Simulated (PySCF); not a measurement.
## Spinor energies of Lr⁹⁰⁺ (lawrencium, charge +90)

Start: [Ne] 3s2 3p1; 3p1/2 filled at m_j = +1/2. Calculated with PySCF 2.14 in an even-tempered Gaussian basis (17 s from 42 bohr⁻², ratio 2.4; 15 p from 54 bohr⁻², ratio 2.4; 4 d from 170 bohr⁻², ratio 2.6; 4 f from 260 bohr⁻², ratio 2.6): generalised Hartree-Fock with the X2C-1e Hamiltonian and a Gaussian nucleus; one run each with spin-orbit coupling (SO) switched off, then screened by Boettger's factors.

```csv
spinor shell,electrons,"ε, spin-free (eV)","ε, screened SO (eV)",weight of nominal j (screened SO),"rms radius, screened SO (bohr)"
1s1/2,2,-163723.2,-163555.0,1.000,0.0127
2s1/2,2,-39512.4,-39456.2,1.000,0.0510
2p1/2,2,-33307.8,-38590.9,1.000,0.0422
2p3/2,4,-33307.8,-31603.6,1.000,0.0528
3s1/2,2,-15881.0,-15863.9,1.000,0.125
3p1/2,1,-14158.6,-15599.3,1.000,0.117
```

| quantity | spin-free | screened SO |
| --- | --- | --- |
| E (hartree) | -25367.71154 | -25568.14115 |
| M_J | 1/2 | 1/2 |
| ⟨J²⟩ | 1.103 | 0.750 |
| ⟨L²⟩ | 2.000 | 2.125 |
| ⟨S²⟩ | 0.750 | 0.875 |

Each row is a mean over spinors that exchange with the open shell spreads, by up to 40.793 eV (2p1/2).

Breit and QED terms are absent; they matter most for the inner s and p1/2 levels.

Densities and radii are taken from the X2C orbitals without a picture-change correction, which distorts them close to the nucleus.

Without spin-orbit coupling the j labels of p, d and f shells carry no meaning; the spin-free column gives the mean over the occupied spinors of each nl shell, and its ⟨J²⟩ belongs to a mixture of degenerate components.
